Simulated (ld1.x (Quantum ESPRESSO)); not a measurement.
# thulium (Tm): TM pseudisation with PBE, scalar-relativistic reference atom.

The input file (ld1.x (Quantum ESPRESSO) 7.5):

```
&input
   title='Tm', zed=69., rel=1, dft='PBE', iswitch=3,
   config='[Xe] 4f13 5d0 6s1 6p0',
   nld=4, rlderiv=2.95, eminld=-6.0, emaxld=5.0, deld=0.02
 /
 &inputp
   pseudotype=2, tm=.true., lloc=0,
   nlcc=.true., new_core_ps=.true., rcore=0.60,
   file_pseudopw='Tm.UPF', file_wfcaegen='ae.wfc', file_wfcncgen='nc.wfc', file_beta='beta', file_chi='chi'
 /
4
5P  2  1   6.00   0.00  1.25  1.25  0.0
5D  3  2   0.00   0.00  2.70  2.70  0.0
4F  4  3  13.00   0.00  0.95  0.95  0.0
5S  1  0   2.00   0.00  2.10  2.10  0.0
 &test
   configts(1)='4f13 5s2 5p6 5d0 6s1 6p0'
 /
```

Command:

```bash
ld1.x < Tm.in > Tm.out
```

The program printed (shortened: banner, matrices, multipoles, cross overlaps and the repeated all-electron block are left out):

```
[... start of the log left out ...]
       r > 0.60 : true rho core
      Core charge pseudized with two Bessel functions
      Integrated core pseudo-charge :  27.04

      Wfc   5P  rcut= 1.241  Using Troullier-Martins method

      Wfc   5D  rcut= 2.694  Using Troullier-Martins method

      Wfc   4F  rcut= 0.943  Using Troullier-Martins method

     ------------------- End of pseudopotential generation -------------------

     Computing logarithmic derivative in   2.95844

       Warning: n=4, l=3 expected 0 nodes, found 1
       Setting wfc to zero for this iteration
       (This warning will only be printed once per wavefunction)

       Warning: n=1, l=0 expected 0 nodes, found 1
       Setting wfc to zero for this iteration
       (This warning will only be printed once per wavefunction)

       Warning: n=2, l=1 expected 0 nodes, found 1
       Setting wfc to zero for this iteration
       (This warning will only be printed once per wavefunction)

       Warning: n=2, l=0 expected 1 nodes, found 0
       Setting wfc to zero for this iteration
       (This warning will only be printed once per wavefunction)

 %%%%%%%%%%%%%%%%%%%%%%%%%%%%%%%%%%%%%%%%%%%%%%%%%%%%%%%%%%%%%%%%%%%%%%%%%%%%%%
     Error in routine run_pseudo (1):
     Errors in PS-KS equation
 %%%%%%%%%%%%%%%%%%%%%%%%%%%%%%%%%%%%%%%%%%%%%%%%%%%%%%%%%%%%%%%%%%%%%%%%%%%%%%

     stopping ...
```

The run stopped because the pseudo-atom solver did not find the valence states with the expected number of nodes, which is the usual sign of a ghost state.

The run took about 1.4 s on one core of a shared server CPU.
